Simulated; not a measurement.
Results of a calculation; reference values are marked as such.
All-electron atom: Es21+ in [Xe] 4f14 5d10 (the NIST ground configuration).

Code: a radial shooting solver on a logarithmic mesh with Libxc functionals. Model: Dirac Kohn-Sham, PBE, spin-unpolarised, spherical densities, finite nucleus; Fermi nuclear charge, rms radius 5.85 fm (estimated from 0.836 A^(1/3) + 0.57 fm).

Energy parts (eV):
| part | energy |
|---|---|
| total | -920478.54 |
| kinetic | 1177317.38 |
| electron-nucleus | -2384596.11 |
| Hartree | 301250.60 |
| exchange-correlation | -14450.40 |

Orbitals (lengths in bohr, moments of r in powers of bohr; <r^-3> diverges for s and p1/2):
1s1/2: occ. 2; eigenvalue (eV) -139064.0; <r^2> 0.0002116; small-component weight 1.51e-01
2s1/2: occ. 2; eigenvalue (eV) -27109.20; <r^2> 0.003076; small-component weight 3.62e-02
2p1/2: occ. 2; eigenvalue (eV) -26262.06; <r^2> 0.002077; small-component weight 3.65e-02
2p3/2: occ. 4; eigenvalue (eV) -20713.33; <r^-3> 46280; <r^2> 0.003234; small-component weight 2.98e-02
3s1/2: occ. 2; eigenvalue (eV) -7354.048; <r^2> 0.01996; small-component weight 1.26e-02
3p1/2: occ. 2; eigenvalue (eV) -6958.285; <r^2> 0.01776; small-component weight 1.26e-02
3p3/2: occ. 4; eigenvalue (eV) -5654.794; <r^-3> 11870; <r^2> 0.02378; small-component weight 1.06e-02
3d3/2: occ. 4; eigenvalue (eV) -5029.881; <r^-3> 2127; <r^2> 0.01767; small-component weight 1.05e-02
3d5/2: occ. 6; eigenvalue (eV) -4777.510; <r^-3> 1563; <r^2> 0.01925; small-component weight 1.00e-02
4s1/2: occ. 2; eigenvalue (eV) -2293.289; <r^2> 0.09083; small-component weight 4.72e-03
4p1/2: occ. 2; eigenvalue (eV) -2109.123; <r^2> 0.08958; small-component weight 4.62e-03
4p3/2: occ. 4; eigenvalue (eV) -1754.987; <r^-3> 3283; <r^2> 0.1151; small-component weight 3.87e-03
4d3/2: occ. 4; eigenvalue (eV) -1463.418; <r^-3> 562.4; <r^2> 0.1121; small-component weight 3.65e-03
4d5/2: occ. 6; eigenvalue (eV) -1399.974; <r^-3> 401.1; <r^2> 0.1198; small-component weight 3.48e-03
4f5/2: occ. 6; eigenvalue (eV) -1016.830; <r^-3> 104.0; <r^2> 0.1081; small-component weight 3.14e-03
4f7/2: occ. 8; eigenvalue (eV) -999.1839; <r^-3> 96.41; <r^2> 0.1116; small-component weight 3.07e-03
5s1/2: occ. 2; eigenvalue (eV) -868.4572; <r^2> 0.3593; small-component weight 1.70e-03
5p1/2: occ. 2; eigenvalue (eV) -791.1565; <r^2> 0.3786; small-component weight 1.61e-03
5p3/2: occ. 4; eigenvalue (eV) -693.6812; <r^-3> 917.3; <r^2> 0.4719; small-component weight 1.36e-03
5d3/2: occ. 4; eigenvalue (eV) -576.5384; <r^-3> 143.8; <r^2> 0.5339; small-component weight 1.19e-03
5d5/2: occ. 6; eigenvalue (eV) -560.4671; <r^-3> 102.7; <r^2> 0.5637; small-component weight 1.14e-03
6s1/2: occ. 0; eigenvalue (eV) -437.2102; <r^2> 1.176; small-component weight 7.05e-04
6p1/2: occ. 0; eigenvalue (eV) -404.5646; <r^2> 1.273; small-component weight 6.64e-04
6p3/2: occ. 0; eigenvalue (eV) -370.3466; <r^-3> 332.0; <r^2> 1.510; small-component weight 5.90e-04

The highest occupied level is 5d5/2 at -560.47 eV. Summed over all electrons, <r^2> = 12.79 bohr^2, which gives a Langevin (diamagnetic) susceptibility term of -10.1 x 10^-6 cm^3/mol. The density falls to 0.001 e/bohr^3 at r = 1.69 bohr. For comparison, the ionisation energy in NIST's Atomic Spectra Database is 576 eV (theoretical). In exact Kohn-Sham theory the highest level is minus the ionisation energy, but local and semilocal functionals leave it too shallow, through self-interaction and a potential that decays too fast; potentials with the right tail come closer.

The run behind this took 0.18 s of wall time on one thread (processor not recorded).
